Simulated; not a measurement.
Isomers of C₂H₉FSi₂, relaxed with PBE0-D4/def2-TZVP; electronic energies, one conformer each and not always the lowest. Functionals use def2-TZVPP; CBS adds triple-zeta CCSD(T) − MP2 to the MP2 limit of def2-TZVPP and def2-QZVPP.

Order them by energy at frozen-core CCSD(T)/CBS, lowest first. (Best estimate.)
A. `C[SiH2][SiH](C)F`
B. `CC[SiH](F)[SiH3]`
C. `C[SiH](C)[SiH2]F`
D. `CC(F)([SiH3])[SiH3]`
E. `C[SiH]([SiH3])CF`
F. `CC(F)[SiH2][SiH3]`
G. `CC([SiH3])[SiH2]F`

A (0.0 kJ/mol), C (8.1 kJ/mol), G (42.6 kJ/mol), B (49.6 kJ/mol), E (243.3 kJ/mol), F (271.7 kJ/mol), D (291.0 kJ/mol).

How do B3LYP-D4, r2SCAN-D4, B2PLYP, ωB97M-V place them (kJ/mol, against `C[SiH2][SiH](C)F`)? (Best estimate.)

The calculation gave: 
```tsv
isomer	B3LYP-D4	r2SCAN-D4	B2PLYP	ωB97M-V
`CC([SiH3])[SiH2]F`	48.4	52.9	46.5	41.1
`C[SiH](C)[SiH2]F`	8.2	9.6	8.8	8.7
`CC[SiH](F)[SiH3]`	49.6	53.1	50.2	51.0
`CC(F)([SiH3])[SiH3]`	283.2	291.9	291.0	281.3
`C[SiH]([SiH3])CF`	233.4	238.3	240.9	236.7
`CC(F)[SiH2][SiH3]`	262.7	267.9	269.5	266.3
```

B3LYP here is the variant with VWN-RPA as its local correlation; programs differ in this.

Wall-clock times of runs on species here (14 atoms): PBE0-D4/def2-TZVPP single point (7 runs), 1.5 to 7.5 s each; CCSD(T)/def2-TZVPP single point (7 runs), 3.3 to 24 min each. They ran on 4 threads of various AMD EPYC, Arm Neoverse and Intel Xeon processors. The hosts were shared, so the times are rough. The program was a development build.
